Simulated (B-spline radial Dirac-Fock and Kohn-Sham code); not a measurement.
## Core and valence levels of Fm²⁰⁺

System: Fm²⁰⁺, configuration 1s2 2s2 2p6 3s2 3p6 3d10 4s2 4p6 4d10 4f14 5s2 5p6 5d10 6s2; nuclear rms radius 5.8852 fm (A = 257).

Model: ΔSCF Dirac-Fock with Breit, self-energy and vacuum polarisation, finite nucleus, configuration average. Program: an atomic code on a B-spline grid. Electron correlation is not included. Energies are counted from the vacuum level.

All terms are in eV, carry their sign (relaxation lowers the binding energy) and add up to the binding energy; ⟨r⟩ is the mean radius of the orbital in the initial state.

| subshell | −ε (Koopmans) | relaxation | Gaunt | retardation | self-energy | vacuum polarisation | binding energy | ⟨r⟩ (bohr) |
| --- | --- | --- | --- | --- | --- | --- | --- | --- |
| 1s | 143488.8 | -103.47 | -715.09 | 69.72 | -483.76 | 137.62 | 142393.8 | 0.012 |
| 2s | 28264.1 | -57.83 | -91.42 | 7.40 | -84.02 | 23.43 | 28061.6 | 0.049 |
| 2p1/2 | 27328.3 | -64.42 | -152.75 | 13.43 | -11.19 | 3.76 | 27117.2 | 0.040 |
| 2p3/2 | 21477.3 | -56.36 | -92.08 | 23.04 | -7.81 | -0.67 | 21343.5 | 0.051 |
| 3s | 7755.1 | -29.20 | -18.95 | 1.61 | -19.72 | 5.56 | 7694.4 | 0.129 |
| 3p1/2 | 7326.5 | -31.05 | -31.18 | 2.18 | -3.15 | 0.99 | 7264.3 | 0.121 |
| 3p3/2 | 5936.4 | -26.75 | -18.30 | 4.82 | -2.13 | -0.22 | 5893.8 | 0.141 |
| 3d3/2 | 5275.7 | -30.73 | -13.82 | 1.40 | 1.18 | -0.25 | 5233.4 | 0.121 |
| 3d5/2 | 5010.5 | -29.37 | -9.81 | 1.53 | 0.54 | -0.23 | 4973.2 | 0.127 |
| 4s | 2448.2 | -10.34 | -4.72 | 0.42 | -5.42 | 1.54 | 2429.6 | 0.278 |
| 4p1/2 | 2248.3 | -10.62 | -7.78 | 0.52 | -0.74 | 0.26 | 2229.9 | 0.276 |
| 4p3/2 | 1864.7 | -8.61 | -4.15 | 1.23 | -0.48 | -0.08 | 1852.6 | 0.313 |
| 4d3/2 | 1551.3 | -9.06 | -2.58 | 0.23 | 0.39 | -0.09 | 1540.2 | 0.306 |
| 4d5/2 | 1482.7 | -8.49 | -1.58 | 0.27 | 0.22 | -0.08 | 1473.1 | 0.317 |
| 4f5/2 | 1069.5 | -9.64 | -0.23 | -0.08 | 0.37 | -0.07 | 1059.8 | 0.300 |
| 4f7/2 | 1050.6 | -9.33 | 0.23 | -0.07 | 0.30 | -0.07 | 1041.6 | 0.305 |
| 5s | 910.5 | -2.11 | -1.27 | 0.11 | -1.49 | 0.43 | 906.1 | 0.560 |
| 5p1/2 | 823.1 | -2.07 | -2.02 | 0.13 | -0.16 | 0.06 | 819.0 | 0.574 |
| 5p3/2 | 718.0 | -1.53 | -1.04 | 0.34 | -0.10 | -0.03 | 715.6 | 0.641 |
| 5d3/2 | 583.4 | -1.41 | -0.52 | 0.05 | 0.13 | -0.03 | 581.6 | 0.679 |
| 5d5/2 | 566.3 | -1.26 | -0.29 | 0.07 | 0.09 | -0.03 | 564.9 | 0.699 |
| 6s | 430.9 | -0.33 | -0.44 | 0.04 | -0.51 | 0.15 | 429.8 | 1.026 |

For the deepest level, K (1s), the Breit terms make up -0.453 % of the binding energy, QED -0.243 % and orbital relaxation -0.073 %.

Going to the tabulated ground configuration of the next ion removes an electron from P1 (6s), computed at 429.8 eV. NIST lists 430 ± 4 eV as the ionisation energy of this species (theoretical), +0.17 eV from the computed value, within the stated uncertainty.
